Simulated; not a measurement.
```yaml
crystal:
  periodic: [false, false, false]
  atoms:
    - {symbol: Zn, position_ang: [0.037563, 0.193507, 0.405657]}
    - {symbol: C, position_ang: [0.027423, 0.128154, 2.281509]}
    - {symbol: N, position_ang: [0.024055, 0.089132, 3.446708]}
    - {symbol: Cl, position_ang: [0.041914, 0.252151, -1.692256]}
    - {symbol: Cl, position_ang: [15.069243, -0.218162, -1.224011]}
    - {symbol: Cl, position_ang: [-15.157574, 0.020051, -1.087218]}
    - {symbol: Cl, position_ang: [0.089888, 14.887163, -0.970307]}
    - {symbol: Cl, position_ang: [-0.132523, -15.352005, -1.160083]}
basis:
  gaussian: {orbitals: def2-TZVPD, initial_orbitals: start.molden}
total_charge: -3
magnetization: {spin_polarized: true, initial_magnetization: 1}
hamiltonian: {xc: {name: wB97M-V}}
scf: {omitted_lower_state_checks: [starts]}
output: {orbitals: {seedname: orbitals}}
```

The file start.molden holds the orbitals of an earlier run on this structure, at another level or in another basis.

```sh
$ dft run in.yaml --threads 4 --pin off --events-out ev --progress --plain --max-ram 4787MiB
```

(1) Does this run fit into the memory that it is given?

Answers

(1) No. It has 355 basis functions, and the program plans for 7 GiB where 5 GiB are given.

Time and hardware: the wB97M-V/def2-TZVPD single point behind this (8 atoms in its input) lasted 4.1 s of wall time on 4 threads of Intel Xeon at 2.5 GHz. The host was shared, and the program was a development build.
